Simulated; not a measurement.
Db2+, configuration [Rn] 5f14 6d2 7s0.75 6f0.25 (fractional occupations, a model configuration). All-electron calculation, scalar-relativistic Kohn-Sham, BLYP, spin-polarised, spherical densities, finite nucleus; open shells are filled with parallel spins first (spin-orbit coupling, left out, can overturn this in heavy ions); Fermi nuclear charge, rms radius 5.96 fm (estimated from 0.836 A^(1/3) + 0.57 fm). Program: a radial shooting solver on a logarithmic mesh with Libxc functionals.

Normalised radial functions P(r) = r R(r), r in bohr:

r,7s down,6d down
0.0004781,0.0269,0.0000
0.000669,0.0328,0.0000
0.0009361,0.0393,0.0000
0.00131,0.0463,0.0000
0.001833,0.0531,0.0001
0.002565,0.0587,0.0002
0.003618,0.0611,0.0005
0.005063,0.0575,0.0011
0.007085,0.0444,0.0025
0.009914,0.0186,0.0057
0.01387,-0.0196,0.0128
0.01941,-0.0620,0.0272
0.02717,-0.0876,0.0538
0.03801,-0.0662,0.0955
0.0532,0.0155,0.1439
0.07444,0.1081,0.1647
0.105,0.0949,0.0975
0.1469,-0.0646,-0.0723
0.2056,-0.1664,-0.2198
0.2877,0.0138,-0.1300
0.4026,0.2316,0.1841
0.5634,0.0423,0.3377
0.7884,-0.3206,0.0498
1.103,-0.2408,-0.4396
1.544,0.2723,-0.7331
2.16,0.6766,-0.6970
3.023,0.6377,-0.4524
4.264,0.3110,-0.1850
5.967,0.0756,-0.0429
8.35,0.0076,-0.0045
11.68,0.0002,-0.0002
16.35,0.0000,0.0000

7s down (empty): eigenvalue -20.650 eV, 6 radial nodes at r = 0.0118, 0.0505, 0.131, 0.283, 0.584, 1.31 bohr, <r> = 2.76 bohr, 90 % of the charge inside 3.94 bohr. 6d down (empty): eigenvalue -18.653 eV, 3 radial nodes at r = 0.129, 0.334, 0.817 bohr, <r> = 2.16 bohr, 90 % of the charge inside 3.27 bohr.

Time and hardware: the calculation behind this took 0.51 s of wall time on one thread (processor not recorded).
